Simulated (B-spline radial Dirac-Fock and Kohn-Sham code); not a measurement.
Hs⁶⁺: non-radiative channels of the 4f5/2 vacancy

System: the Hs⁶⁺ ion, 1s2 2s2 2p6 3s2 3p6 3d10 4s2 4p6 4d10 4f14 5s2 5p6 5d10 5f14 6s2 6p6 6d2 (predicted ground configuration).

Input of the calculation (task.json; shells as n, l, electrons):

```json
{"items": [{
  "Z": 108,
  "q": 6,
  "cfg": [[1, 0, 2], [2, 0, 2], [2, 1, 6], [3, 0, 2], [3, 1, 6], [3, 2, 10], [4, 0, 2], [4, 1, 6], [4, 2, 10], [4, 3, 14], [5, 0, 2], [5, 1, 6], [5, 2, 10], [5, 3, 14], [6, 0, 2], [6, 1, 6], [6, 2, 2]],
  "A": 269,
  "rrms": 5.9666,
  "do": ["binding", "quiet", "decay"],
  "holes": ["K", "L1", "L2", "L3", "M1", "M2", "M3", "M4", "M5", "N1", "N2", "N3", "N4", "N5", "N6", "N7"]
}]}
```

Run with: `python xray_run.py task.json out`

Calculated with an atomic code on a B-spline grid, using independent-particle radiative and Coulomb Auger rates from relativistic LDA hole-state orbitals, with Dirac-Fock energies. Kinetic energies are configuration averages from the vacuum level; the two-hole energies are estimated from single-hole states.

```tsv
transition	kinetic energy (eV)	width (meV)	share (%)
N6-O1O6	49.94	101	8.1
N6-O1O7	54.61	26.7	2.1
N6-O3O4	112.4	36.8	2.9
N6-O3O5	138.2	22.7	1.8
N6-O2O6	153.6	92.6	7.4
N6-O2O7	157.4	18.4	1.5
N6-O4O5	287.8	12.1	1.0
N6-O3O6	315.6	137	10.9
N6-O4O6	469.1	123	9.8
N6-O4O7	471.7	9.87	0.8
N6-O5O6	491.2	187	14.9
N6-O6P1	609.2	18.6	1.5
N6-O6P2	648.0	18.2	1.5
N6-O6O6	670.6	132	10.6
N6-O6O7	674.6	217	17.3
N6-O6P3	683.3	24.7	2.0
```

The listed channels hold 94 % of the non-radiative rate. Summed by principal shells, of 1.25 eV in all: NOO 90.8 %, NOP 9.1 %.
